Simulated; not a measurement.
A structure relaxed at PBE-D4/def2-SVP, charge -1, singlet:

```xyz
26

C    -0.1556   -1.2662    1.2228
C     1.8405   -0.1732    0.1141
C     0.0043   -1.2173   -1.2811
C    -1.7589    0.1304   -0.1097
C     0.1373    1.3107   -1.3013
C    -0.0323    1.2587    1.3582
C     0.8186   -1.3252    0.0264
C    -0.9725    0.0441    1.2162
B     1.0336    1.2729    0.0908
C    -0.8102    0.0937   -1.3274
H     0.4176   -1.3438    2.1750
H    -0.8466   -2.1437    1.1926
H     2.4474   -0.2968    1.0451
H     2.5612   -0.2621   -0.7361
H    -0.6826   -2.0937   -1.3732
H     0.6942   -1.2590   -2.1549
H    -2.4892   -0.7130   -0.1728
H    -2.3553    1.0713   -0.1294
H     0.7831    1.2873   -2.2137
H    -0.4710    2.2457   -1.3798
H     0.4925    1.1980    2.3436
H    -0.6479    2.1914    1.3953
H     1.3184   -2.3279    0.0387
H    -1.7148   -0.0089    2.0538
H     1.8281    2.2513    0.1605
H    -1.4399    0.0752   -2.2538
```

Q: Give its formula.

A: C₉H₁₆B⁻, a doped cluster cut from the lattice of diamond (B on a surface site).

Q: Summarise the bond lengths by kind (pairs closer than 1.2 times the sum of covalent radii, bridged metal pairs left out).

A: 9 × C–C 1.54 Å; 3 × B–C 1.66 Å; 15 × C–H 1.11 to 1.12 Å; 1 × B–H 1.26 Å.

Cost: the PBE-D4/def2-SVP relaxation behind this (26 atoms in its input) took 9.5 s on one NVIDIA H100 GPU, with 2 threads of AMD EPYC 7R13. The command was `dft run in.yaml --threads 2 --pin off --events-out ev --progress --plain --max-ram 32768MiB --backend cuda --devices 0, --max-vram 18GiB`. The host and GPU were shared, and the program was a development build.
